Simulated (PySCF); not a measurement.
H$_{6}$Al$_{2}$O$_{4}$, singlet, at the geometry of the source list.

The PySCF input:
```python
from pyscf import gto, scf, dft

mol = gto.Mole()
mol.atom = '''
    Al    1.26630000   -0.06190000   -0.02220000
    Al   -1.27150000    0.06080000    0.02700000
    H    -0.05730000    1.22750000    0.02390000
    O     2.01580000   -0.00290000    1.43080000
    H     2.37770000    0.03930000    2.30090000
    O     1.95360000    0.01740000   -1.50510000
    H     2.25900000    0.03590000   -2.39800000
    H     0.05300000   -1.22380000   -0.00660000
    O    -1.97770000   -0.03540000    1.49980000
    H    -2.26760000   -0.07650000    2.39730000
    O    -2.01000000    0.01600000   -1.43230000
    H    -2.34130000    0.00360000   -2.31550000
'''
mol.basis = 'sto-3g'
mol.verbose = 5
mol.build()

mf = dft.RKS(mol)
mf.xc = 'blyp'
mf.kernel()
```

Q: What nuclear repulsion energy does PySCF with BLYP/STO-3G give?

A: 361.3286 Eh

Q: Predict the Mulliken (on the basis functions themselves) charges in atom order from BLYP/STO-3G.

A: Al1 0.94, Al2 0.94, H3 -0.29, O4 -0.52, H5 0.20, O6 -0.52, H7 0.20, H8 -0.29, O9 -0.52, H10 0.20, O11 -0.52, H12 0.20

Q: Predict the dipole moment from BLYP/STO-3G.

A: 0.07 D
